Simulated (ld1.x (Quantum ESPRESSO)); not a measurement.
# PBE ultrasoft dataset for platinum (Pt), scalar-relativistic all-electron reference.

ld1.x (Quantum ESPRESSO) 7.5 input, shortened:

```
&input
   title='Pt', zed=78., rel=1, dft='PBE', iswitch=3,
   config='[Xe] 4f14 5d7 6s0 6p0'
 /
 &inputp
   pseudotype=3, tm=.true., lloc=-1, rcloc=1.70,
   nlcc=.true., new_core_ps=.true.
 /
6
5S  1  0   2.00   0.00  1.50  1.90  0.0
6S  2  0   0.00   0.00  1.50  1.90  0.0
5P  2  1   6.00   0.00  1.45  1.90  0.0
6P  3  1   0.00   0.00  1.45  1.90  0.0
5D  3  2   7.00   0.00  1.40  1.65  0.0
5D  3  2   0.00   1.15  1.40  1.65  0.0
 &test
   configts(1)='5s2 5p6 5d7 6s0 6p0'
 /
```

All-electron outer shells of the reference configuration (PBE, scalar-relativistic, ld1.x):

```json
{"shell": "5s", "level (eV)": "-137.04", "outermost node (bohr)": "0.49", "outermost maximum (bohr)": "0.87"}
{"shell": "4f", "level (eV)": "-105.61", "outermost node (bohr)": "–", "outermost maximum (bohr)": "0.38"}
{"shell": "5p", "level (eV)": "-90.85", "outermost node (bohr)": "0.53", "outermost maximum (bohr)": "0.98"}
{"shell": "5d", "level (eV)": "-38.77", "outermost node (bohr)": "0.57", "outermost maximum (bohr)": "1.23"}
{"shell": "6s", "level (eV)": "-32.36", "outermost node (bohr)": "1.12", "outermost maximum (bohr)": "2.10"}
{"shell": "6p", "level (eV)": "-23.14", "outermost node (bohr)": "1.31", "outermost maximum (bohr)": "2.57"}
```

Does the generator finish with these settings?

No. ld1.x (Quantum ESPRESSO) 7.5 stopped with "run_pseudo: Errors in PS-KS equation": the pseudo-atom solver did not find the valence states with the expected number of nodes, which is the usual sign of a ghost state. Before that it printed "Warning: n=1, l=0 expected 0 nodes, found 1".

The run behind this lasted 0.62 s of wall time on one thread (processor not recorded).
